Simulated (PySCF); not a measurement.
The aim was a calculation of CH$_{4}$OZn, charge -1, doublet, geometry from GFN2-xTB (such geometries of metal compounds can be far from the true shape) (a state made from the parent by changing its charge; the spin is typed, not shown lowest) with PySCF with WB97X/6-31G, TDA.

Here is a job for PySCF.
```python
from pyscf import gto, scf, dft, tdscf

mol = gto.M(
    atom='''
Zn    0.072668    0.136092    0.458562
C    -0.241562    1.465092   -1.462803
H    -1.076813    2.172355   -1.382162
H    -0.458082    0.808431   -2.307860
H     0.643077    2.055444   -1.732345
O     0.007441   -1.906179   -0.015649
H     0.101612   -2.660103    0.567510
''',
    basis='6-31g',
    charge=-1,
    spin=1,
    verbose=3,
)

mf = dft.UKS(mol)
mf.xc = 'wb97x'
mf.kernel()
td = mf.TDA()
td.nstate = 5
td.kernel()
td.analyze()
```

What the program printed (banner, timings and long lists left out):

```
converged SCF energy = -1894.73287852684  <S^2> = 0.76016649  2S+1 = 2.0101408
<class 'pyscf.tdscf.uks.TDA'> does not have attributes  nstate
Excitation energies (eV)
[2.48479394 3.08036536 3.15579898]

** Excitation energies and oscillator strengths **
Excited State   1:      2.48479 eV    498.97 nm  f=0.0935
Excited State   2:      3.08037 eV    402.50 nm  f=0.0053
Excited State   3:      3.15580 eV    392.88 nm  f=0.0057
```

Q: Diagnose this run.

A: td.nstate is no attribute, so the default of three states ran. The run ends without an error and gives excitation energies of 2.48, 3.08, 3.16 eV, where the correct input gives 2.48, 3.08, 3.16, 3.81, 4.07 eV. Mend: td.nstates.
```diff
 td = mf.TDA()
-td.nstate = 5
+td.nstates = 5
 td.kernel()
```
